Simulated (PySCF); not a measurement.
Computed with B3LYP-D3(BJ)/def2-TZVP // BP86-D3(BJ)/def2-SVP (PySCF 2.14.0). Gas-phase values, no solvent. One relaxed conformer stands for a flexible species; it need not be the lowest. B3LYP has the VWN-RPA correlation part, as in Gaussian. 

Reference species: [Ti(OCH3)4] (neutral, multiplicity 1).

The HOMO–LUMO gap is 6.20 eV. The coordination number is 4.

Changed species: [Ti(SH)4] (4 of 4 OCH3 replaced by SH; the reference has 0 of 4 OCH3 replaced by SH).

Problem. Give the shifts of the HOMO–LUMO gap and coordination number.

Solution. the HOMO–LUMO gap falls by 1.77 eV, to 4.43 eV; the coordination number stays essentially unchanged.
